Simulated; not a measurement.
Mt I, configuration [Rn] 5f14 6d7 7s2 (a chosen configuration; the ground configuration is not known). Method: scalar-relativistic Kohn-Sham, BP86, spin-polarised, spherical densities, finite nucleus; open shells are filled with parallel spins first (spin-orbit coupling, left out, can overturn this in heavy ions); Fermi nuclear charge, rms radius 6.02 fm (estimated from 0.836 A^(1/3) + 0.57 fm); computed with a radial shooting solver on a logarithmic mesh with Libxc functionals.

Unscreened Slater integrals over Kohn-Sham orbitals (eV). They are taken over the spin-up orbitals.

| integral | value |
|---|---|
| F0(6d,6d) | 12.574 |
| F2(6d,6d) | 6.5333 |
| F4(6d,6d) | 4.3140 |
| F0(6d,7s) | 10.376 |
| G2(6d,7s) | 3.8235 |
| F0(6d,5f) | 16.042 |
| F2(6d,5f) | 4.5163 |
| F4(6d,5f) | 2.2074 |
| G1(6d,5f) | 1.6024 |
| G3(6d,5f) | 1.3954 |
| G5(6d,5f) | 1.1121 |
| F0(7s,7s) | 9.2516 |
| F0(7s,5f) | 11.879 |
| G3(7s,5f) | 0.48079 |
| F0(5f,5f) | 31.664 |
| F2(5f,5f) | 16.072 |
| F4(5f,5f) | 10.681 |
| F6(5f,5f) | 7.9223 |

Derived for the open shells (J is the average intra-shell exchange parameter used in DFT+U). 6d: Racah B = F2/49 - 5 F4/441 = 0.08442 eV, C = 35 F4/441 = 0.3424 eV, C/B = 4.06, F4/F2 = 0.660, J = (F2 + F4)/14 = 0.7748 eV.

Timing: the run behind this took 0.4 s of wall time on one thread (processor not recorded).
